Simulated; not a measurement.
Computed with an electronic-structure code on PBE0-D4/def2-TZVP structures; ΔE is electronic, products minus reactants. CBS: MP2 limit from def2 TZ/QZ plus the TZ coupled-cluster correction, frozen cores. This one scheme is used for every species. DFT in def2-TZVPP. For Se outer-core shells are correlated without core-valence functions, which leaves a few kJ/mol of doubt a bond. Scalar relativity is left out up to krypton. One conformer a species, not always the lowest.

`CC=[Se]` + `CBN` → `CBNC=[Se]` + CH₄  (substitution at a C–C bond)

```
       level  ΔE (kcal/mol)
CAM-B3LYP-D4           -8.5
        BLYP           -8.5
```

Question: What does CCSD(T)/CBS give? (Estimate.)

Answer: Computed: -6.6 kcal/mol. The listed levels differ from it by -1.9, -1.9 kcal/mol.

Largest T1 diagnostic among the species: 0.017.

Leaving LDA and LC-ωPBE aside and taking each functional with its dispersion term where it has one, the values, not all of them listed here, spread over 2.4 kcal/mol, from revPBE-D4 to ωB97M-V. LDA lies −1.2 kcal/mol from PBE without D4. At CCSD(T), def2-SVP lies −1.0 kcal/mol from the extrapolated value and def2-TZVPP −0.1 kcal/mol.

CCSD(T)/CBS has its own doubt, a few kJ/mol and more with outer-core shells, so smaller differences from it don't rank the levels.

Wall-clock times of runs on species here (5 to 11 atoms): PBE-D4/def2-TZVPP single point (4 runs), 0.3 to 4.9 s each; PBE0-D4/def2-TZVP vibrational analysis (4 runs), 1.7 s to 7.5 min each. They ran on 2 to 4 threads of AMD EPYC or Arm Neoverse V2 (where recorded). Some hosts were shared, so the times are rough. The program was a development build.
